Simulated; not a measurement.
`N[Si](N)([SiH3])Cl` + CH₃OH → `CO[Si](N)([SiH3])Cl` + NH₃  (ligand exchange at the Si–N bond)

Calculated with an electronic-structure code (gas phase, PBE0-D4/def2-TZVP geometries, no zero-point term in ΔE). CBS: MP2 limit from def2 TZ/QZ plus the TZ coupled-cluster correction, frozen cores. This one scheme is used for every species. DFT in def2-TZVPP. B3LYP here is the variant with VWN-RPA as its local correlation; programs differ in this. Each species was taken in one conformer, which may not be the lowest.

`N[Si](N)([SiH3])Cl`:

```xyz
12

N     0.047   -0.987   -1.508
Si   -0.492    0.011   -0.241
N    -0.601    1.591   -0.876
Si    0.891   -0.366    1.611
Cl   -2.423   -0.359    0.451
H    -0.384   -0.920   -2.418
H     0.389   -1.916   -1.324
H    -1.225    2.264   -0.465
H     0.203    2.023   -1.303
H     2.277    0.107    1.338
H     0.953   -1.817    1.943
H     0.364    0.370    2.791
```

CH₃OH:

```xyz
6

C    -0.125    0.258    0.211
O    -0.034   -0.540   -0.946
H    -0.918    0.985    0.036
H     0.803    0.809    0.413
H    -0.387   -0.325    1.102
H     0.661   -1.188   -0.816
```

`CO[Si](N)([SiH3])Cl`:

```xyz
14

C     2.011   -0.361    1.186
O     0.864    0.363    0.784
Si   -0.110   -0.050   -0.455
N    -0.665   -1.655   -0.310
Si   -1.724    1.632   -0.531
Cl    0.943   -0.067   -2.239
H     2.299   -0.013    2.179
H     2.839   -0.183    0.494
H     1.809   -1.435    1.227
H    -0.694   -2.269   -1.107
H    -1.304   -1.934    0.416
H    -2.596    1.421   -1.717
H    -1.098    2.977   -0.619
H    -2.573    1.573    0.692
```

NH₃:

Z-matrix (Å, degrees):
```
N
H 1 1.013
H 1 1.013 2 107.1
H 1 1.013 2 107.1 3 -114.5
```

```csv
level,ΔE (kJ/mol),difference from CCSD(T)/CBS
PBE-D4,-42.4,4.7
r2SCAN-D4,-46.6,0.5
PBE0-D4,-42.6,4.5
B3LYP-D4,-48.6,-1.5
ωB97X-V,-47.4,-0.3
B2PLYP,-47.4,-0.3
B3LYP,-44.9,2.2
HF/def2-TZVPP,-48.3,-1.2
SCS-MP2/def2-TZVPP,-48.9,-1.8
CCSD/def2-TZVPP,-47.9,-0.8
CCSD(T)/def2-TZVPP,-48.4,-1.3
MP2/def2-QZVPP,-48.0,-0.9
SCS-MP2/def2-QZVPP,-48.0,-0.9
HF/CBS(def2),-48.5,-1.4
MP2/CBS(def2),-47.3,-0.2
CCSD/CBS(def2),-46.6,0.5
CCSD(T)/CBS,-47.1,0
```

Largest T1 diagnostic among the species: 0.011.

The D4 term adds −3.7 kJ/mol with B3LYP and −2.4 kJ/mol with PBE0; it sums over pairs of atoms, weighted by their polarisabilities, and B3LYP, whose exchange is more repulsive, gets the larger term.

CCSD(T)/CBS has its own doubt, a few kJ/mol and more with outer-core shells, so smaller differences from it don't rank the levels.

Wall times of runs on species here (4 to 14 atoms): PBE0-D4/def2-TZVPP single point (4 runs), 0.46 to 4.7 s each on 2 to 4 threads, plus one NVIDIA H100 GPU for one of the runs; r2SCAN-D4/def2-TZVPP single point (4 runs), 1.4 to 7 s each on 2 to 4 threads, plus one NVIDIA H100 GPU for one of the runs; PBE0-D4/def2-TZVP relaxation (4 runs), 2.4 to 57 s each on 2 to 4 threads, plus one NVIDIA H100 GPU for one of the runs; CCSD(T)/def2-QZVPP single point (2 runs), 10 to 87 s each on 2 threads. They ran on AMD EPYC 7R13 or Arm Neoverse V1 (where recorded). Some hosts and some GPUs were shared, so the times are rough. The program was a development build.
